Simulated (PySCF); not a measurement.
Geometry (Å), atoms numbered from 1 in this order:
```xyz
15

Pd   -0.3103   -0.4921   -0.2033
P    -0.2000   -0.3381    2.1632
H     0.4791    0.7118    2.8514
H     0.3872   -1.3791    2.9396
H    -1.3785   -0.2490    2.9603
P     1.9481   -0.4022   -0.9074
H     2.8276   -1.4970   -0.6651
H     2.8793    0.5887   -0.4736
H     2.2886   -0.2800   -2.2862
P    -1.2480    1.5812   -0.8797
H    -2.6028    1.9089   -0.5815
H    -1.3376    1.9440   -2.2550
H    -0.7337    2.8453   -0.4626
C    -1.2483   -2.0475   -0.8713
O    -1.7834   -2.9711   -1.2849
```

How the numbers were obtained: geometry: PBE0-D3(BJ)/def2-SVP, PBE0/pcSseg-1 (def2-TZVP on Pd) with gauge-including orbitals, in PySCF (no solvent, one computed conformer, scalar relativity only through the core potential, averaged over atoms made equivalent by symmetry, fast rotation or ring inversion).

Referencing at the same level of theory: 13C (σ = 184.41 ppm) and 1H (σ = 31.27 ppm) against TMS; 31P (σ = 310.13 ppm) vs H3PO4; H2O for 17O (σ = 334.56 ppm).

```tsv
atoms	nucleus	count	δ (ppm)
H3/H4/H5/H7/H8/H9/H11/H12/H13	1H	9	3.08
C14	13C	1	?
P2/P6/P10	31P	3	-233.0
O15	17O	1	?
```

Question: Fill in the missing shifts.

Answer: 
- C14: 207.2 ppm, carbon bonded to O, Pd
- O15: 417.5 ppm, oxygen bonded to C

Pd is described by an effective core potential, so it has no shielding of its own here; spin–orbit effects on the atoms bonded to it, which can be large, are absent, and the values of these neighbours are rough. Shifts are as computed, not scaled to solution data. Of 1211 compounds with measured shifts, 218 miss one by over three times the rms of a fit or turn the order of signals round; such compounds aren't used in these exercises. Unscaled 17O shifts of doubly bonded oxygen tend to come out too high, by tens of ppm or more. Experimental scales use liquid or dissolved standards, which lie at an offset from isolated H2O (liquid H2O: subtract about 36 ppm) and H3PO4.

The PBE0/pcSseg-1 Pd:def2-TZVP NMR shielding run behind this (15 atoms in its input) needed 44 s on one thread of Arm Neoverse V1, with a peak memory of 1.1 GiB. The host was shared with other jobs, which can slow a run.
